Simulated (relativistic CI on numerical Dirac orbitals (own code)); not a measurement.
## Inner-shell lines of Hs⁷⁶⁺

Calculated at this level of theory: Dirac-Coulomb-Breit CI, orbitals from a KLI potential per configuration, QED by a radiative potential, unscaled Slater integrals (own radial code, finite nucleus).

Configuration list (outside the closed core [Ne] 3s2 3d10): 3p6 4s2 4p2, 3p5 4s2 4p2 4d, 3p5 4s2 4p2 5s, 3p5 4s2 4p2 5d, 3p5 4s 4p3 5s, 3p6 4s 4p3. Levels of other configurations are missing.

The table holds the strongest lines. The upper levels have an inner-shell vacancy. Auger decay, open to those above the ionisation limit, is not computed, and radiative decays to configurations outside the model are missing too. Absolute energies can be off by a few tenths of a per cent, so close lines can change order. LS names give the leading component, which can be well under half, for lower levels too. Brackets number the levels in order of energy.

| λ (Å) | Upper | Lower | A (s⁻¹) | gA (s⁻¹) |
| --- | --- | --- | --- | --- |
| 2.04721 | 3p5 4s2 4p2 4d 3F°_3 [54] | 3p6 4s2 4p2 1D_2 [3] | 2.04e+14 | 1.42e+15 |
| 2.04696 | 3p5 4s2 4p2 4d 3P°_2 [51] | 3p6 4s2 4p2 3P_1 [2] | 3.01e+14 | 1.50e+15 |
| 2.04592 | 3p5 4s2 4p2 4d 3D°_2 [102] | 3p6 4s2 4p2 3P_2 [6] | 1.57e+14 | 7.83e+14 |
| 2.04487 | 3p5 4s2 4p2 4d 1D°_2 [59] | 3p6 4s2 4p2 1D_2 [3] | 2.05e+14 | 1.02e+15 |
| 2.04412 | 3p5 4s2 4p2 4d 3D°_3 [104] | 3p6 4s2 4p2 3P_2 [6] | 6.58e+14 | 4.60e+15 |
| 2.04379 | 3p5 4s2 4p2 4d 3D°_1 [22] | 3p6 4s2 4p2 3P_0 [1] | 7.00e+14 | 2.10e+15 |
| 2.04364 | 3p5 4s2 4p2 4d 3D°_1 [62] | 3p6 4s2 4p2 1D_2 [3] | 2.52e+14 | 7.55e+14 |
| 2.04299 | 3p5 4s2 4p2 4d 3D°_3 [63] | 3p6 4s2 4p2 1D_2 [3] | 4.23e+14 | 2.96e+15 |
| 2.04296 | 3p5 4s2 4p2 4d 3D°_2 [57] | 3p6 4s2 4p2 3P_1 [2] | 3.37e+14 | 1.69e+15 |
| 2.04287 | 3p5 4s2 4p2 4d 3P°_1 [105] | 3p6 4s2 4p2 3P_2 [6] | 2.26e+14 | 6.79e+14 |
| 2.03916 | 3p5 4s2 4p2 4d 3P°_2 [107] | 3p6 4s2 4p2 3P_2 [6] | 4.42e+14 | 2.21e+15 |
| 2.03899 | 3p5 4s2 4p2 4d 1D°_2 [68] | 3p6 4s2 4p2 1D_2 [3] | 4.59e+14 | 2.30e+15 |
| 2.03804 | 3p5 4s2 4p2 4d 3P°_1 [66] | 3p6 4s2 4p2 3P_1 [2] | 2.70e+14 | 8.09e+14 |
| 2.0376 | 3p5 4s2 4p2 4d 3P°_1 [71] | 3p6 4s2 4p2 1D_2 [3] | 2.61e+14 | 7.83e+14 |
| 2.03676 | 3p5 4s2 4p2 4d 1P°_1 [109] | 3p6 4s2 4p2 3P_2 [6] | 2.30e+14 | 6.91e+14 |
| 2.03348 | 3p5 4s2 4p2 4d 1P°_1 [114] | 3p6 4s2 4p2 3P_2 [6] | 2.33e+14 | 7.00e+14 |
| 1.52705 | 3p5 4s2 4p2 4d 3D°_1 [121] | 3p6 4s2 4p2 3P_0 [1] | 2.60e+14 | 7.79e+14 |
| 1.52687 | 3p5 4s2 4p2 4d 3D°_1 [164] | 3p6 4s2 4p2 3P_1 [2] | 2.20e+14 | 6.60e+14 |
| 1.52659 | 3p5 4s2 4p2 4d 1F°_3 [167] | 3p6 4s2 4p2 1D_2 [3] | 2.24e+14 | 1.57e+15 |
| 1.52618 | 3p5 4s2 4p2 4d 3D°_2 [165] | 3p6 4s2 4p2 3P_1 [2] | 1.49e+14 | 7.45e+14 |
| 1.52382 | 3p5 4s2 4p2 4d 3P°_2 [296] | 3p6 4s2 4p2 3P_2 [6] | 2.29e+14 | 1.14e+15 |
| 1.52331 | 3p5 4s2 4p2 4d 3D°_3 [299] | 3p6 4s2 4p2 3P_2 [6] | 2.55e+14 | 1.78e+15 |
| 1.51241 | 3p5 4s2 4p2 5d 3D°_1 [128] | 3p6 4s2 4p2 3P_0 [1] | 3.87e+14 | 1.16e+15 |
| 1.51104 | 3p5 4s2 4p2 5d 3D°_3 [213] | 3p6 4s2 4p2 1D_2 [3] | 2.24e+14 | 1.57e+15 |
| 1.51092 | 3p5 4s2 4p2 5d 3D°_1 [203] | 3p6 4s2 4p2 3P_1 [2] | 3.16e+14 | 9.47e+14 |
| 1.51091 | 3p5 4s2 4p2 5d 1D°_2 [214] | 3p6 4s2 4p2 1D_2 [3] | 3.48e+14 | 1.74e+15 |
| 1.51076 | 3p5 4s2 4p2 5d 3D°_2 [204] | 3p6 4s2 4p2 3P_1 [2] | 2.49e+14 | 1.24e+15 |
| 1.51059 | 3p5 4s2 4p2 5d 1P°_1 [216] | 3p6 4s2 4p2 1D_2 [3] | 3.65e+14 | 1.10e+15 |
| 1.50934 | 3p5 4s2 4p2 5d 3D°_3 [327] | 3p6 4s2 4p2 3P_2 [6] | 2.58e+14 | 1.80e+15 |
| 1.50904 | 3p5 4s2 4p2 5d 3P°_2 [330] | 3p6 4s2 4p2 3P_2 [6] | 2.97e+14 | 1.48e+15 |
| 1.50888 | 3p5 4s2 4p2 5d 1P°_1 [332] | 3p6 4s2 4p2 3P_2 [6] | 2.16e+14 | 6.47e+14 |
| 1.50357 | 3p5 4s2 4p2 5d 3D°_3 [340] | 3p6 4s2 4p2 3P_2 [6] | 1.08e+14 | 7.54e+14 |
| 1.19929 | 3p5 4s2 4p2 5d 3G°_3 [397] | 3p6 4s2 4p2 1D_2 [3] | 9.37e+13 | 6.56e+14 |
| 1.19764 | 3p5 4s2 4p2 5d 3P°_2 [453] | 3p6 4s2 4p2 3P_2 [6] | 1.53e+14 | 7.64e+14 |
| 1.19756 | 3p5 4s2 4p2 5d 3D°_3 [454] | 3p6 4s2 4p2 3P_2 [6] | 1.30e+14 | 9.13e+14 |

The run behind this took 2.2 s on one thread (processor not recorded).
